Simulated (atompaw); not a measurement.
# Pseudopotential generation for vanadium (V): PAW (atompaw), PBEsol, scalar-relativistic.

atompaw 4.2.0.5 was run on this input:

```
V 23
GGA-PBESOL scalarrelativistic loggrid 1500 logderivrange -7 5 301
4 4 3 0 0 0
4 0 1.5
4 1 0.5
3 2 3
0 0 0
c
c
v
v
c
v
v
v
2
2.30 1.70 1.70 1.55
n
n
y
3
n
modrrkj vanderbiltortho besselshape
bessel
1.70
2.30
1.30
2.30
2.30
2.30
PWSCFOUT
UPFDX 0.0125d0 UPFXMIN -7.d0 UPFZMESH 23.d0
END
```

Command:

```bash
atompaw < V.input > V.log
```

The program printed (summary file):

```
Completed calculations for V (AE)

 Exchange-correlation type: GGA, Perdew-Burke-Ernzerhof modified (PBEsol)

 Radial integration grid is logarithmic
 r0 =   3.5730895E-04 h =   8.2181060E-03   n =      1500 rmax =   8.0000000E+01

 Scalar relativistic calculation

 AEatom converged in  39 iterations
   nz     =  23.00
   delta  =       7.019701855978E-17

 All Electron Orbital energies:
  n  l      occupancy      energy
  1  0      2.0000000E+00 -3.9388785E+02
  2  0      2.0000000E+00 -4.4289421E+01
  3  0      2.0000000E+00 -5.2010854E+00
  4  0      1.5000000E+00 -3.7860062E-01
  2  1      6.0000000E+00 -3.7005898E+01
  3  1      6.0000000E+00 -3.2837208E+00
  4  1      5.0000000E-01 -1.3094111E-01
  3  2      3.0000000E+00 -4.3134214E-01

 Total energy
   Total                    :    -1895.84803446434057

 ---
 Completed calculations for V (SC)

 Exchange-correlation type: GGA, Perdew-Burke-Ernzerhof modified (PBEsol)

 Radial integration grid is logarithmic
 r0 =   3.5730895E-04 h =   8.2181060E-03   n =      1500 rmax =   8.0000000E+01

 Scalar relativistic calculation

 SCatom converged in   1 iterations
   nz     =  23.00
   delta  =       1.488303489410E-17

 Valence Electron Orbital energies:
  n  l      occupancy      energy
   3  0      2.0000000E+00 -5.2010854E+00
   4  0      1.5000000E+00 -3.7860062E-01
   3  1      6.0000000E+00 -3.2837208E+00
   4  1      5.0000000E-01 -1.3094111E-01
   3  2      3.0000000E+00 -4.3134214E-01

 Total energy
   Total                    :    -1895.84803446436058
   Valence                  :     -211.21866325479627

 PAW parameters:
       lmax =            2
         rc =    2.3160732132041875
        irc =         1069
   rc_shape =    1.7087266190663031
    rc_vloc =    1.7087266190663031
    rc_core =    1.5610044248963681
   Vloc: truncated form - Vps(r)=A.sin(qr)/r for r<rc
   Projector type: modified RKKJ projectors + Vanderbilt ortho.
   Bessel compensation charge shape zeroed at   1.7087E+00

 Number of basis functions     6
 No.   n  nodes  l      Energy         Cp coeff         Occ
  1    3    2    0   -0.5201085E+01 -0.1111110E+00  0.2000000E+01
  2    4    3    0   -0.3786006E+00 -0.2598109E+02  0.1500000E+01
  3    3    1    1   -0.3283721E+01 -0.3466082E+00  0.6000000E+01
  4    4    2    1   -0.1309411E+00 -0.6793907E+02  0.5000000E+00
  5    3    0    2   -0.4313421E+00  0.1884898E+01  0.3000000E+01
  6  999    1    2    0.3000000E+01  0.2036545E+00  0.0000000E+00

 Eigenvalues of overlap operator (in the basis of projectors):
    1        7.58867592E-01
    2        1.08679290E+00
    3        1.09684236E+00
    4        1.20448558E+01
    5        4.46903131E+01
    6        6.22688084E+03

 Orbital leakage outside PAW augmentation regions
   orb  is_core?  %out_of_sphere
   1 0    T           0.00
   2 0    T           0.00
   3 0    F           0.29
   4 0    F          78.83
   2 1    T           0.00
   3 1    F           0.93
   4 1    F          92.51
   3 2    F          13.27

 Summary of PAW energies
   Total valence energy     :   -211.21808490112429
   Smooth energy            :     64.56939889479796
   One center               :   -275.78748379592224
   Smooth kinetic           :     37.94948046251189
   Vloc energy              :     21.92930368880863
   Smooth exch-corr         :    -11.72035556103333
   One-center xc            :    -76.36796862777858
```

The run took about 22 s on one core of a shared server CPU.
